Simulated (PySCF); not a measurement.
Spectra and structures to be paired. Computed with PySCF 2.14.0, density-fitted response routines, TDDFT PBE0/def2-SVPD, vertical, gas phase, core orbitals frozen in the response. Geometries: PBE0-D3(BJ)/def2-SVP; one conformer of each isolated species. Triplets are in the Tamm–Dancoff approximation. Relativistic effects are left out although some hold elements past zinc.

A. `[H][Ga]([H])([H])<-[O]=C(C)C`
B. `C([Si@H]1[SiH2]CCC1)#N`
C. `N#C[C@H]1CCCC2(CCCC2)C1`
D. `NCC1[CH2][GeH2][CH2]1`

Lowest singlet levels (six at most, fewer where fewer were computed) with oscillator strengths:

1. 209 nm (f 0.016); 199 nm (f 0.092); 184 nm (f 0.160); 178 nm (f 0.018); 174 nm (f 0.010); 171 nm (f 0.084); T1 5.29 eV
2. 165 nm (f 0.001); 161 nm (f 0.005); 159 nm (f 0.006); 156 nm (f 0.010); 155 nm (f 0.001); 152 nm (f 0.027); T1 6.21 eV
3. 202 nm (f 0.005); 188 nm (f 0.009); 182 nm (f 0.007); 180 nm (f 0.013); 174 nm (f 0.105); 170 nm (f 0.002); T1 5.90 eV
4. 277 nm (f 0.001); 264 nm (f 0.050); 244 nm (f 0.000); 191 nm (f 0.038 summed over 2 states); 179 nm (f 0.091 summed over 2 states); 164 nm (f 0.067); T1 4.17 eV

Question: Match each spectrum to its molecule.

Answer: 1 = B, 2 = C, 3 = D, 4 = A.
- A: S1 at 4.48 eV, HOMO→LUMO (84%), HOMO-2→LUMO (15%); Löwdin shares by element: HOMO (one of a set within 0.03 eV) hydrogen 54% or more, gallium 38%; LUMO carbon 57%, oxygen 29%; HOMO -7.42 and LUMO -1.77 eV.
- B: S1 at 5.94 eV, HOMO→LUMO (85%), HOMO→LUMO+1 (10%); Löwdin shares by element: HOMO silicon 49%, carbon 22% or more (atoms not listed hold the other 29%); LUMO silicon 32%, carbon 18% or more, nitrogen 18% (atoms not listed hold the other 32%); HOMO -7.91 and LUMO -0.67 eV.
- C: S1 at 7.53 eV, HOMO-1→LUMO (14%), HOMO→LUMO (12%), HOMO→LUMO+2 (10%); Löwdin shares by element: HOMO carbon 31% or more, nitrogen 10% (atoms not listed hold the other 58%); LUMO hydrogen 30% or more, carbon 9% or more (atoms not listed hold the other 61%); HOMO -8.46 and LUMO 0.30 eV.
- D: S1 at 6.13 eV, HOMO→LUMO (71%), HOMO→LUMO+2 (20%); Löwdin shares by element: HOMO nitrogen 61%, carbon 14% or more, hydrogen 13% or more; LUMO germanium 32%, hydrogen 19% or more, carbon 11% or more (atoms not listed hold the other 38%); HOMO -6.90 and LUMO 0.28 eV.


Run times: 4 timed runs behind this (TDDFT PBE0/def2-SVPD; inputs of 14 to 29 atoms) took 2.1 to 12 min of wall time each, on 1 to 2 threads of various Arm Neoverse and Intel Xeon processors. The hosts were shared, so the times are rough.
